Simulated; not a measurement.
All-electron atom: Cs2.75+ in [Kr] 4d10 5s2 5p(up 2.25, down 2) (fractional occupations, a model configuration).

Method: scalar-relativistic Kohn-Sham, r2SCAN, spin-polarised, spherical densities, finite nucleus; meta-GGA in the generalised Kohn-Sham scheme; Fermi nuclear charge, rms radius 4.8041 fm; computed with a radial shooting solver on a logarithmic mesh with Libxc functionals.

Energy parts (eV):
part                      energy
total                 -211860.16
kinetic                223218.28
electron-nucleus      -511285.48
Hartree                 81425.13
exchange-correlation    -5218.09

Orbitals (lengths in bohr, moments of r in powers of bohr; r(max) is where P^2 peaks):
orbital  occ.  eigenvalue (eV)      <r^2>   r(max)
1s up       1        -35886.07  0.0009255  0.01678
1s down     1        -35886.05  0.0009255  0.01678
2s up       1        -5669.701    0.01483  0.09483
2s down     1        -5669.697    0.01483  0.09483
2p up       3        -5085.622    0.01178  0.07620
2p down     3        -5085.608    0.01178  0.07620
3s up       1        -1206.853     0.1018   0.2721
3s down     1        -1206.843     0.1018   0.2721
3p up       3        -1017.719     0.1020   0.2663
3p down     3        -1017.705     0.1020   0.2663
3d up       5        -740.4755    0.08837   0.2207
3d down     5        -740.4603    0.08837   0.2207
4s up       1        -251.8125     0.5449   0.6428
4s down     1        -251.7800     0.5450   0.6428
4p up       3        -190.9776     0.6213   0.6728
4p down     3        -190.9483     0.6212   0.6728
4d up       5        -102.0716     0.8103   0.7200
4d down     5        -102.0307     0.8094   0.7200
5s up       1         -51.9920      3.204    1.528
5s down     1         -51.7059      3.205    1.528
5p up    2.25         -37.2868      4.186    1.723
5p down     2         -37.0040      4.194    1.723

The highest occupied level is 5p down at -37.004 eV. The spin density at the nucleus is -0.0530 e/bohr^3 (1s -0.0967, 2s 0.0390, 3s 0.0610, 4s 0.1924, 5s -0.2488). The electron density at the nucleus is 3.063e+05 e/bohr^3 (large components only).

Time and hardware: the run behind this took 0.35 s on one thread (processor not recorded).
